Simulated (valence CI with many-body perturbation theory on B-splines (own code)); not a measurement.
**Mc83+: E2, M1 decay**

Calculated by valence CI with perturbative core correlation (CI+MBPT): four valence electrons over a frozen Dirac-Fock core [Ar] 3d10, radial functions for each j: 11 s, 11 p, 10 d, 8 f, 5 g, 2 h, with the one-electron correlation potential Σ1, the two-electron term Σ2, the three-electron term Σ3, Breit, model QED; selected CI, second order for the rest, scaled by the run's own slope (own B-spline code, finite nucleus).

The last digits are not significant, and no measured levels were compared; by estimate large intervals hold to a few tenths of a per cent, small ones and those within an open d or f shell to about a per cent. Among the levels kept, up to 480 cm⁻¹ of a level comes from second order outside the variational space, and about a tenth of that is noise between levels of different J, which matters for small intervals. The list stops below the first excitations out of the core. The start configuration was taken from a lighter ion of the sequence.

Lines 1 to 25 of 25 in falling wavelength, among levels below 3366.9 eV, chosen from the decays that carry over 1 % of a level's rate. Wavelengths and rates use the calculated energies. Electric multipoles are in the length gauge, E1 and E2 with the static RPA response of the core. S is in atomic units (e²a₀⁴ for E2 and M2, e²a₀⁶ for E3), for M1 in squared Bohr magnetons. Weak lines are less certain than strong ones. Lines between different terms over intervals too small for the method are left out, as are lines whose strength nearly cancels. The highest levels of a list are the least certain.

Levels are named by their leading jj configuration (3d3/2^4 stands for four electrons in 3d with j = 3/2), which in mixed levels can hold well under half, so a name can repeat and another be missing. Letters in brackets count levels of one name in rising energy.

```csv
λ vac (nm),Upper,Lower,Type,A (s⁻¹),S (a.u.)
1.148,(4s 4p1/2 4p3/2 4d5/2) J=4 [a],(4s 4p1/2^2 4d5/2) J=3,M1,5.60e+09,2.83e+00
1.128,(4s 4p1/2 4p3/2 4d5/2) J=5,(4s 4p1/2^2 4d5/2) J=3,E2,2.20e+09,3.95e-03
1.122,(4s^2 4p3/2 4d5/2) J=4,(4s^2 4p1/2 4d5/2) J=3,M1,5.37e+09,2.53e+00
1.122,(4s^2 4p3/2 4d5/2) J=4,(4s^2 4p1/2 4d5/2) J=3,E2,9.65e+08,1.38e-03
1.120,(4s^2 4p3/2 4d5/2) J=4,(4s^2 4p1/2 4d5/2) J=2,E2,1.79e+09,2.53e-03
1.116,(4s 4p1/2 4p3/2 4d3/2) J=4,(4s 4p1/2^2 4d3/2) J=2,E2,2.44e+09,3.38e-03
1.112,(4s^2 4p1/2 4p3/2) J=1,(4s^2 4p1/2^2) J=0,M1,7.06e+09,1.08e+00
1.106,(4s^2 4p1/2 4p3/2) J=2,(4s^2 4p1/2^2) J=0,E2,2.37e+09,1.75e-03
1.106,(4s^2 4p3/2^2) J=2,(4s^2 4p1/2 4p3/2) J=2,M1,5.37e+09,1.34e+00
1.106,(4s^2 4p3/2^2) J=2,(4s^2 4p1/2 4p3/2) J=2,E2,4.29e+09,3.16e-03
1.099,(4s^2 4p3/2^2) J=2,(4s^2 4p1/2 4p3/2) J=1,M1,5.38e+09,1.32e+00
1.099,(4s^2 4p3/2^2) J=2,(4s^2 4p1/2 4p3/2) J=1,E2,1.91e+09,1.37e-03
1.089,(4s^2 4p3/2^2) J=0,(4s^2 4p1/2 4p3/2) J=2,E2,6.32e+09,8.66e-04
1.083,(4s^2 4p3/2^2) J=0,(4s^2 4p1/2 4p3/2) J=1,M1,1.12e+10,5.26e-01
0.7615,(4s 4p1/2 4d3/2 4d5/2) J=5,(4s^2 4p1/2 4d5/2) J=3,E2,1.01e+10,2.54e-03
0.7563,(4s 4p1/2 4p3/2 4d3/2) J=4,(4s^2 4p1/2 4p3/2) J=2,E2,1.46e+10,2.91e-03
0.7518,(4s 4p1/2^2 4d3/2) J=2,(4s^2 4p1/2^2) J=0,E2,1.71e+10,1.83e-03
0.7507,(4p1/2^2 4d3/2^2) J=2,(4s 4p1/2^2 4d3/2) J=2,E2,3.39e+10,3.61e-03
0.7471,(4p1/2^2 4d3/2^2) J=2,(4s 4p1/2^2 4d3/2) J=1,E2,1.56e+10,1.62e-03
0.7425,(4p1/2^2 4d3/2^2) J=0,(4s 4p1/2^2 4d3/2) J=2,E2,5.13e+10,1.03e-03
0.6683,(4s 4p1/2 4p3/2 4d5/2) J=1 [a],(4s^2 4p1/2 4p3/2) J=1,E2,3.76e+10,1.34e-03
0.6649,(4s 4p1/2^2 4d5/2) J=2,(4s^2 4p1/2^2) J=0,E2,4.65e+10,2.70e-03
0.6629,(4s 4p1/2 4d3/2 4d5/2) J=0,(4s^2 4p1/2 4d3/2) J=2,E2,5.34e+10,6.10e-04
0.6303,(4s^2 4p1/2 4f5/2) J=2,(4s^2 4p1/2^2) J=0,E2,5.22e+10,2.32e-03
0.6292,(4s 4p1/2 4p3/2 4f5/2) J=0,(4s 4p1/2^2 4p3/2) J=2,E2,4.26e+10,3.76e-04
```

Timing: the calculation behind this took 2.2 min of wall time on one thread of Arm Neoverse V2. The host was shared with other jobs.
